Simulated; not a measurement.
Compare A (`O[SiH2]/C=C\[SiH2]O`) with its isomer B (`C=C[SiH](O)[SiH2]O`).

Gas-phase electronic energies from the program, PBE0-D4/def2-TZVP geometries. CCSD(T)/CBS adds triple-zeta CCSD(T) − MP2 to the extrapolated MP2 energy (def2 sets, frozen cores). DFT in def2-TZVPP. Each species was taken in one conformer, which may not be the lowest.

**Question.** Which is lower in electronic energy at CCSD(T)/CBS, and by how much? (An estimate is asked.)

**Answer.** The program gave: A, by 5.9 kcal/mol.

**Question.** Give E(B) − E(A) in kcal/mol with PBE-D4, CCSD(T)/def2-TZVPP, HF/def2-TZVPP, PBE0-D4, CCSD/def2-TZVPP, ωB97M-V, B2PLYP. (Estimate.)

**Answer.** The calculation gave: PBE-D4 4.2, CCSD(T)/def2-TZVPP 6.3, HF/def2-TZVPP 5.2, PBE0-D4 4.5, CCSD/def2-TZVPP 5.9, ωB97M-V 7.1, B2PLYP 6.2. None reverses the order clearly.

Largest T1 diagnostic: 0.012.

The D4 term adds +1.0 kcal/mol with B3LYP and +0.5 kcal/mol with PBE0; it sums over pairs of atoms, weighted by their polarisabilities, and B3LYP, whose exchange is more repulsive, gets the larger term. In def2-TZVPP, CCSD(T) changes the Hartree–Fock value by +1.1 kcal/mol (the triples alone add +0.4 kcal/mol) and MP2 changes it by +2.4 kcal/mol.

B3LYP here is the variant with VWN-RPA as its local correlation; programs differ in this.

Wall times of runs on species here (14 atoms): PBE-D4/def2-TZVPP single point (2 runs), 2.4 to 17 s each; CCSD(T)/def2-TZVPP single point (2 runs), 4.6 to 21 s each; PBE0-D4/def2-TZVPP single point (2 runs), 2.2 to 51 s each; PBE0-D4/def2-TZVP relaxation (2 runs), 40 to 77 s each. They ran on one NVIDIA H100 GPU, with 2 threads of AMD EPYC 7R13. The hosts and some GPUs were shared, and the program was a development build.
